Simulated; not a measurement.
Reactions of C$_{2}$H$_{5}$NOZn (`[CH3][Zn][O]C=N`).

Isolated molecules relaxed with PBE0-D4/def2-TZVP; ΔE leaves out vibrations. CCSD(T)/CBS is the MP2 limit (def2-TZVPP, def2-QZVPP) plus CCSD(T) − MP2 in def2-TZVPP, frozen cores. This one scheme is used for every species, atoms too. Open shells (•) are unrestricted, without spin–orbit coupling. Spin–orbit coupling would lower the free atoms: a little for C, O. Elements past krypton have def2 core potentials. Bonds to Te, Zn are less sure, by a few kJ/mol each and by 10 to 20 or more in all where they break to atoms, as the def2 sets lack core-valence functions. Scalar relativity is left out up to krypton. Each species was taken in one conformer, which may not be the lowest.

**Question.** Order these by ΔE at CCSD(T)/CBS, lowest first. (Estimate.)
A. `[CH3][Zn][O]C=N` + `C[Si](C)(C)O` → `[CH3][Zn][O][Si](C)(C)C` + `N=CO`
B. `[CH3][Zn][O]C=N` + NH₃ → `[CH3][Zn][NH2]` + `N=CO`
C. `[CH3][Zn][O]C=N` + H₂Te → `[CH3][Zn][TeH]` + `N=CO`
D. `[CH3][Zn][O]C=N` + `C=N` → `[CH3][Zn][CH]=N` + `N=CO`
E. `[CH3][Zn][O]C=N` → 2 C• + 5 H• + N• + O• + Zn (atom)

**Answer.** C (-80.5 kJ/mol), A (-25.4 kJ/mol), B (+32.3 kJ/mol), D (+76.7 kJ/mol), E (+3605.6 kJ/mol).

Largest T1 diagnostic: 0.017, for Zn (atom).

Wall-clock times of runs on species here: PBE0-D4/def2-TZVP vibrational analysis (8 runs), 1.5 s to 2.9 min each. They ran on 2 to 4 threads of AMD EPYC 7R13 or Arm Neoverse V2 (where recorded), plus one NVIDIA H100 GPU for one of the runs. Some shared hosts and GPUs; development build.
